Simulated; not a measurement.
Results of a calculation; reference values are marked as such.
Correlation energies from several functionals, in hartree. Species: C3+ [He] 2s1; Lr2+ [Rn] 5f14 7s1; Fr [Rn] 7s1; Bi4+ [Xe] 4f14 5d10 6s1; Si4+ [Ne]. Level of theory: non-relativistic Kohn-Sham, exchange-only B88, spin-polarised, spherical densities, point nucleus (a radial shooting solver on a logarithmic mesh with Libxc functionals). Every spin shell is full or empty, so the densities are truly spherical. Functionals are evaluated on that one density, not self-consistently.

PW92: C3+ -0.20311; Lr2+ -11.005; Fr -9.0757; Bi4+ -8.4676; Si4+ -0.87674
VWN5: C3+ -0.20410; Lr2+ -11.048; Fr -9.1116; Bi4+ -8.5022; Si4+ -0.88126
PZ: C3+ -0.20229; Lr2+ -11.019; Fr -9.0863; Bi4+ -8.4749; Si4+ -0.87408
Wigner: C3+ -0.11265; Lr2+ -5.4787; Fr -4.6652; Bi4+ -4.2915; Si4+ -0.53531
PBEsol: C3+ -0.072659; Lr2+ -7.3751; Fr -6.0015; Bi4+ -5.5666; Si4+ -0.45956
LYP: C3+ -0.071269; Lr2+ -5.6490; Fr -4.7023; Bi4+ -4.3754; Si4+ -0.42900
P86: C3+ -0.061332; Lr2+ -7.4146; Fr -6.0344; Bi4+ -5.5873; Si4+ -0.44392
PW91: C3+ -0.067556; Lr2+ -7.0902; Fr -5.7534; Bi4+ -5.3452; Si4+ -0.43328
AM05: C3+ -0.17774; Lr2+ -10.429; Fr -8.5618; Bi4+ -7.9901; Si4+ -0.79159
OP (B88): C3+ -0.075874; Lr2+ -5.5716; Fr -4.6116; Bi4+ -4.3036; Si4+ -0.43393
TPSS: C3+ -0.054500; Lr2+ -6.6237; Fr -5.3620; Bi4+ -4.9758; Si4+ -0.39291
revTPSS: C3+ -0.057134; Lr2+ -6.6686; Fr -5.4076; Bi4+ -5.0130; Si4+ -0.40172
SCAN: C3+ -0.054658; Lr2+ -6.6971; Fr -5.3963; Bi4+ -4.9923; Si4+ -0.37843
r2SCAN: C3+ -0.054750; Lr2+ -6.7005; Fr -5.4168; Bi4+ -5.0068; Si4+ -0.38200
Tao-Mo: C3+ -0.039186; Lr2+ -6.5117; Fr -5.2466; Bi4+ -4.8716; Si4+ -0.35333

Timing: 5 timed runs behind this took 0.12 to 0.51 s of wall time each (median 0.43 s), on one thread of Arm Neoverse N1. The hosts were shared with other jobs.
